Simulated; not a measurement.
Species: Mt. Configuration: [Rn] 5f14 6d7 7s2 (a chosen configuration; the ground configuration is not known).

All-electron calculation, scalar-relativistic Kohn-Sham, PBE, spin-polarised, spherical densities, finite nucleus; open shells are filled with parallel spins first (spin-orbit coupling, left out, can overturn this in heavy ions); Fermi nuclear charge, rms radius 6.02 fm (estimated from 0.836 A^(1/3) + 0.57 fm). Program: a radial shooting solver on a logarithmic mesh with Libxc functionals.

Energy parts (Ry):
total: -87178.7435
kinetic: 112755.7751
electron-nucleus: -229989.0303
Hartree: 31349.9391
exchange-correlation: -1295.4274

Orbitals (lengths in bohr, moments of r in powers of bohr; r(90%) holds 90 % of the orbital's charge):
orbital  occ.  eigenvalue (Ry)  r(90%)      <r>
1s down     1        -13117.31  0.0196  0.01033
1s up       1        -13117.31  0.0196  0.01033
2s up       1        -2634.415  0.0685  0.04335
2s down     1        -2634.409  0.0685  0.04335
2p up       3        -2017.852  0.0708  0.04307
2p down     3        -2017.847  0.0708  0.04307
3s up       1        -700.2416   0.167   0.1129
3s down     1        -700.2394   0.167   0.1129
3p up       3        -535.0251   0.182   0.1216
3p down     3        -535.0228   0.182   0.1216
3d up       5        -428.6509   0.173   0.1120
3d down     5        -428.6467   0.173   0.1120
4s up       1        -196.4640   0.344   0.2409
4s down     1        -196.4590   0.344   0.2410
4p up       3        -142.9337   0.386   0.2683
4p down     3        -142.9293   0.386   0.2683
4d up       5        -102.4214   0.408   0.2770
4d down     5        -102.4161   0.408   0.2770
4f up       7        -63.94097   0.402   0.2639
4f down     7        -63.93587   0.402   0.2639
5s up       1        -49.16757   0.673   0.4786
5s down     1        -49.15533   0.673   0.4786
5p up       3        -31.52160   0.780   0.5509
5p down     3        -31.51109   0.780   0.5509
5d up       5        -16.99347   0.902   0.6251
5d down     5        -16.98338   0.901   0.6249
6s up       1         -8.24780    1.41    1.001
6s down     1         -8.19851    1.41   0.9973
6p up       3         -3.75835    1.81    1.262
5f up       7         -3.67863    1.18   0.7766
6p down     3         -3.66343    1.80    1.256
5f down     7         -3.65590    1.18   0.7738
7s up       1         -0.63255    3.90    2.657
7s down     1         -0.54355    4.07    2.746
6d up       5         -0.48335    3.04    1.966
6d down     2         -0.36613    3.17    2.020

The highest occupied level is 6d down at -4.981 eV. The electron density at the nucleus is 3.075e+07 e/bohr^3 (large components only). The density falls to 0.001 e/bohr^3 at r = 4.54 bohr. Spin moment in Bohr magnetons: 3.

Timing: the run behind this needed 0.51 s of wall time on one thread (processor not recorded).
